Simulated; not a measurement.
Consider the substitution at a C–N bond: `OC(F)(F)N[SiH3]` + H–F → `OC(F)(F)F` + `N[SiH3]`.

Isolated molecules relaxed with PBE0-D4/def2-TZVP; ΔE leaves out vibrations. CBS: MP2 limit from def2 TZ/QZ plus the TZ coupled-cluster correction, frozen cores. This one scheme is used for every species. Functionals use def2-TZVPP. One conformer a species, not always the lowest.

```json
{"level": "PBE-D4", "ΔE (kcal/mol)": "2.2"}
{"level": "r2SCAN", "ΔE (kcal/mol)": "0.3"}
{"level": "HF/def2-TZVPP", "ΔE (kcal/mol)": "-2.9"}
{"level": "MP2/def2-TZVPP", "ΔE (kcal/mol)": "3.9"}
{"level": "SCS-MP2/def2-TZVPP", "ΔE (kcal/mol)": "2.7"}
{"level": "CCSD(T)/def2-TZVPP", "ΔE (kcal/mol)": "2.6"}
{"level": "MP2/def2-QZVPP", "ΔE (kcal/mol)": "4.6"}
{"level": "SCS-MP2/def2-QZVPP", "ΔE (kcal/mol)": "3.4"}
```

Question: What does CCSD(T)/CBS give? (Best estimate.)

Answer: The calculation gave: +3.8 kcal/mol. The listed levels differ from it by -1.6, -3.5, -6.7, 0.1, -1.1, -1.2, 0.8, -0.4 kcal/mol.

Largest T1 diagnostic among the species: 0.011.

In def2-TZVPP, CCSD(T) changes the Hartree–Fock value by +5.5 kcal/mol (the triples alone add +0.6 kcal/mol) and MP2 changes it by +6.8 kcal/mol. The D4 term adds +2.3 kcal/mol with B3LYP and +1.3 kcal/mol with PBE0; it sums over pairs of atoms, weighted by their polarisabilities, and B3LYP, whose exchange is more repulsive, gets the larger term.

B3LYP here is the variant with VWN-RPA as its local correlation; programs differ in this.

CCSD(T)/CBS has its own doubt, a few kJ/mol and more with outer-core shells, so smaller differences from it don't rank the levels.

Wall-clock times of runs on species here (2 to 11 atoms): PBE-D4/def2-TZVPP single point (4 runs), 0.2 to 1.6 s each; PBE0-D4/def2-TZVP relaxation (4 runs), 0.76 to 24 s each; PBE0-D4/def2-TZVP vibrational analysis (3 runs), 1.2 to 60 s each; CCSD(T)/def2-QZVPP single point (2 runs), 0.75 to 49 s each. They ran on 2 to 4 threads of Arm Neoverse V2 or Intel Xeon Platinum 8559C (where recorded). Some hosts were shared, and the program was a development build.
